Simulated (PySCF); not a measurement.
# Dipole response of Ra (radium, neutral)

[Rn] 7s2, closed-shell 1S. Computed with PySCF 2.14 in aug-cc-pVTZ-X2C (10s9p7d4f, 100 functions), with scalar relativity by spin-free X2C-1e. Coupled (time-dependent) response in atomic units; α is the mean over directions.

```csv
method,mean α (bohr³),C₆ (like pair),S(−4)
UHF,299.4,6445,37250
```

S(−4) is the Cauchy moment in α(ω) = α(0) + S(−4) ω² + …

Reference α: 246 ± 4 bohr³ (recommended; Schwerdtfeger and Nagle, table of static dipole polarizabilities (2023 update)).

Hartree-Fock lies above the reference because it lacks correlation, which contracts the outer shell.

α(iu) at UHF:

| u (hartree) | α(iu) (bohr³) |
| --- | --- |
| 0 | 299.4 |
| 0.0500 | 229.4 |
| 0.100 | 138.6 |
| 0.200 | 59.74 |
| 0.300 | 34.77 |
| 0.500 | 18.30 |
| 0.750 | 11.15 |
| 1.00 | 7.692 |
| 1.50 | 4.369 |
| 2.00 | 2.849 |
| 3.00 | 1.518 |
| 5.00 | 0.6507 |

Spin-orbit coupling, which splits the p, d and f shells strongly at this Z, is absent.
